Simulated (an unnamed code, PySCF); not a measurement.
HClOPb (SMILES [OH][Pb][Cl]), singlet, geometry from GFN2-xTB (such geometries of metal compounds can be far from the true shape) (core potentials on Pb), with bond 2-1 at 1.8 times its length. Base run: CASSCF(2,4)/def2-SVP (PySCF).

Here is a job for PySCF.
```python
from pyscf import gto, scf, mcscf
import numpy

mol = gto.M(
    atom='''
Pb   -0.011427   -0.166387    0.369869
Cl    0.880612    3.128434   -2.497976
O    -0.774196   -1.529718   -1.078538
H    -1.099926   -2.407710   -0.903527
''',
    basis='def2-svp',
    ecp={'Pb': 'def2-svp'},
    charge=0,
    spin=0,
    verbose=4,
)

mf = scf.RHF(mol)
mf.kernel()
mc = mcscf.CASSCF(mf, 4, 2)
mc.fix_spin_(ss=0.0)
mc.kernel()
occ = numpy.linalg.eigvalsh(mc.fcisolver.make_rdm1(mc.ci, mc.ncas, mc.nelecas))[::-1]
ss = mc.fcisolver.spin_square(mc.ci, mc.ncas, mc.nelecas)[0]
print('natural occupations', occ.round(4), ' <S^2>', round(ss, 4))
```

Programs used: unnamed code, PySCF; a row that names a program was run with it.

The base run was repeated with changes; each row names its change, and settings that it needs were set with it.

```json
[
 {"change": "base", "ΔE vs base (kcal/mol)": "0.000", "natural occupations": "1.50 0.49 0.00 0.00", "<S^2> of the state": "0.00"},
 {"change": "state_average = 2 states", "ΔE vs base (kcal/mol)": "0.493", "natural occupations": "-", "<S^2> of the state": "-"},
 {"change": "fix_spin_ = off", "ΔE vs base (kcal/mol)": "0.000", "natural occupations": "1.50 0.49 0.00 0.00", "<S^2> of the state": "0.00"},
 {"change": "conv_tol = 1e-5", "ΔE vs base (kcal/mol)": "0.002", "natural occupations": "1.50 0.50 0.00 0.00", "<S^2> of the state": "0.00"},
 {"change": "active space = 10 electrons, 9 orbitals", "ΔE vs base (kcal/mol)": "…", "natural occupations": "…", "<S^2> of the state": "0.00"},
 {"change": "code = unnamed; correction = SC-NEVPT2, all electrons", "ΔE vs base (kcal/mol)": "-258.6", "natural occupations": "-", "<S^2> of the state": "-"},
 {"change": "solver = newton", "ΔE vs base (kcal/mol)": "0.000", "natural occupations": "1.50 0.49 0.00 0.00", "<S^2> of the state": "0.00"},
 {"change": "correction = SC-NEVPT2", "ΔE vs base (kcal/mol)": "-258.6", "natural occupations": "1.50 0.49 0.00 0.00", "<S^2> of the state": "0.00"},
 {"change": "code = unnamed", "ΔE vs base (kcal/mol)": "0.004", "natural occupations": "-", "<S^2> of the state": "-"},
 {"change": "active space = 6 electrons, 7 orbitals", "ΔE vs base (kcal/mol)": "…", "natural occupations": "…", "<S^2> of the state": "0.00"},
 {"change": "active space = 2 electrons, 2 orbitals", "ΔE vs base (kcal/mol)": "…", "natural occupations": "…", "<S^2> of the state": "0.00"}
]
```

### Question
Fill in the missing entries.

### Answer

- active space = 10 electrons, 9 orbitals, ΔE vs base (kcal/mol): -62.8
- active space = 10 electrons, 9 orbitals, natural occupations: 2.00 1.98 1.97 1.97 1.49 0.51 0.03 0.03 0.02
- active space = 6 electrons, 7 orbitals, ΔE vs base (kcal/mol): -22.32
- active space = 6 electrons, 7 orbitals, natural occupations: 1.99 1.98 1.49 0.51 0.01 0.01 0.01
- active space = 2 electrons, 2 orbitals, ΔE vs base (kcal/mol): 10.29
- active space = 2 electrons, 2 orbitals, natural occupations: 1.98 0.02

The (2,2) run ended in a higher, nearly closed-shell local minimum that misses the static correlation of the stretched Pb–Cl bond. Its 10.29 kcal/mol reflects that, not the size of the space: the base run has only two appreciably occupied active orbitals (1.50, 0.49), so a (2,2) run started from those two would lie close to it.

Active orbitals are taken around the Fermi level unless the row says otherwise; CASSCF can end in different local minima, and two programs can end on different orbitals. State-averaged rows give the lowest state.
